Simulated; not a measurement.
The numbers below are computed, except where a source is named.
All-electron atom: Pu14+ in [Hg] (the NIST ground configuration).

Code: a radial shooting solver on a logarithmic mesh with Libxc functionals. Model: scalar-relativistic Kohn-Sham, PBEsol, spin-polarised, spherical densities, finite nucleus; Fermi nuclear charge, rms radius 5.8948 fm.

Energy parts (eV):
part                       energy
total                  -802493.48
kinetic                 951184.26
electron-nucleus      -2018649.87
Hartree                 277878.46
exchange-correlation    -12906.34

Orbitals (lengths in bohr, moments of r in powers of bohr; r(90%) holds 90 % of the orbital's charge):
| orbital | occ. | eigenvalue (eV) | <r^4> | r(90%) | <r^2> |
|---|---|---|---|---|---|
| 1s | 2 | -122382.8 | 1.749e-07 | 0.0246 | 0.0002465 |
| 2s | 2 | -23274.53 | 0.00002369 | 0.0868 | 0.003671 |
| 2p | 6 | -19249.78 | 0.00002200 | 0.0851 | 0.003317 |
| 3s | 2 | -6101.435 | 0.0008339 | 0.210 | 0.02351 |
| 3p | 6 | -4989.354 | 0.001009 | 0.221 | 0.02540 |
| 3d | 10 | -4052.231 | 0.0007810 | 0.208 | 0.02119 |
| 4s | 2 | -1753.718 | 0.01661 | 0.442 | 0.1079 |
| 4p | 6 | -1390.099 | 0.02325 | 0.482 | 0.1264 |
| 4d | 10 | -1034.142 | 0.02891 | 0.511 | 0.1374 |
| 4f | 14 | -661.2997 | 0.03168 | 0.524 | 0.1342 |
| 5s | 2 | -575.3160 | 0.2779 | 0.891 | 0.4475 |
| 5p | 6 | -459.1428 | 0.4394 | 1.00 | 0.5599 |
| 5d | 10 | -337.7451 | 0.7606 | 1.15 | 0.7267 |
| 6s | 2 | -254.4211 | 3.595 | 1.68 | 1.636 |

The highest occupied level is 6s at -254.42 eV. For comparison, the ionisation energy in NIST's Atomic Spectra Database is 258 eV (theoretical). In exact Kohn-Sham theory the highest level is minus the ionisation energy; the functional's error, spin-orbit coupling or QED terms that a run lacks, the filling of open shells and the uncertainty of a tabulated value can all part the two. The density falls to 0.001 e/bohr^3 at r = 2.27 bohr. The electron density at the nucleus is 8.016e+06 e/bohr^3 (large components only).

Beside tabulated values, note that scalar-relativistic runs lack spin-orbit coupling.

Cost: the run behind this took 0.28 s of wall time on one thread (processor not recorded).
